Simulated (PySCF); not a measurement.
## Two-component Hartree-Fock for Lr⁸²⁺ (lawrencium, charge +82)

Start: [Ar] 3d3; 3d3/2 filled at m_j = -1/2, +1/2, +3/2. Calculated with PySCF 2.14 in an uncontracted even-tempered set (14 s from 35 bohr⁻², ratio 2.8; 13 p from 45 bohr⁻², ratio 2.8; 8 d from 45 bohr⁻², ratio 2.8; 3 f from 140 bohr⁻², ratio 3): generalised Hartree-Fock with the X2C-1e Hamiltonian and a Gaussian nucleus; one run each with spin-orbit coupling (SO) switched off, then screened by Boettger's factors.

```json
{"spinor shell": "1s1/2", "electrons": "2", "ε, spin-free (eV)": "-161341.0", "ε, screened SO (eV)": "-161163.8", "weight of nominal j (screened SO)": "1.000", "rms radius, screened SO (bohr)": "0.0127"}
{"spinor shell": "2s1/2", "electrons": "2", "ε, spin-free (eV)": "-37413.8", "ε, screened SO (eV)": "-37350.6", "weight of nominal j (screened SO)": "1.000", "rms radius, screened SO (bohr)": "0.0514"}
{"spinor shell": "2p1/2", "electrons": "2", "ε, spin-free (eV)": "-31218.6", "ε, screened SO (eV)": "-36440.0", "weight of nominal j (screened SO)": "1.000", "rms radius, screened SO (bohr)": "0.0425"}
{"spinor shell": "2p3/2", "electrons": "4", "ε, spin-free (eV)": "-31218.6", "ε, screened SO (eV)": "-29521.9", "weight of nominal j (screened SO)": "1.000", "rms radius, screened SO (bohr)": "0.0533"}
{"spinor shell": "3s1/2", "electrons": "2", "ε, spin-free (eV)": "-14354.8", "ε, screened SO (eV)": "-14334.8", "weight of nominal j (screened SO)": "1.000", "rms radius, screened SO (bohr)": "0.128"}
{"spinor shell": "3p1/2", "electrons": "2", "ε, spin-free (eV)": "-12592.1", "ε, screened SO (eV)": "-13980.0", "weight of nominal j (screened SO)": "1.000", "rms radius, screened SO (bohr)": "0.120"}
{"spinor shell": "3d3/2", "electrons": "3", "ε, spin-free (eV)": "-11513.0", "ε, screened SO (eV)": "-11702.7", "weight of nominal j (screened SO)": "1.000", "rms radius, screened SO (bohr)": "0.118"}
```

Problem. Where does 3p3/2 lie, and what is the 3p spin-orbit splitting (screened SO)?

Solution. At -12121.0 eV, 1859.1 eV above 3p1/2.

```json
{"quantity": "E (hartree)", "spin-free": "-29146.53552", "screened SO": "-29351.64589"}
{"quantity": "M_J", "spin-free": "3/2", "screened SO": "3/2"}
{"quantity": "⟨J²⟩", "spin-free": "6.750", "screened SO": "3.751"}
{"quantity": "⟨L²⟩", "spin-free": "12.000", "screened SO": "7.591"}
{"quantity": "⟨S²⟩", "spin-free": "3.750", "screened SO": "2.251"}
```

Each row is a mean over spinors that exchange with the open shell spreads, by up to 41.223 eV (3p1/2).

Breit and QED terms are absent; they matter most for the inner s and p1/2 levels.

Densities and radii are taken from the X2C orbitals without a picture-change correction, which distorts them close to the nucleus.

Without spin-orbit coupling the j labels of p, d and f shells carry no meaning; the spin-free column gives the mean over the occupied spinors of each nl shell, and its ⟨J²⟩ belongs to a mixture of degenerate components.

Timing: of two timed runs behind this, the shorter needed 5.3 s of wall time and the longer 11 s, on one thread of Intel Xeon Platinum 8375C. The hosts were shared, so the times are rough. Work shared with other runs, such as the integrals, isn't counted.
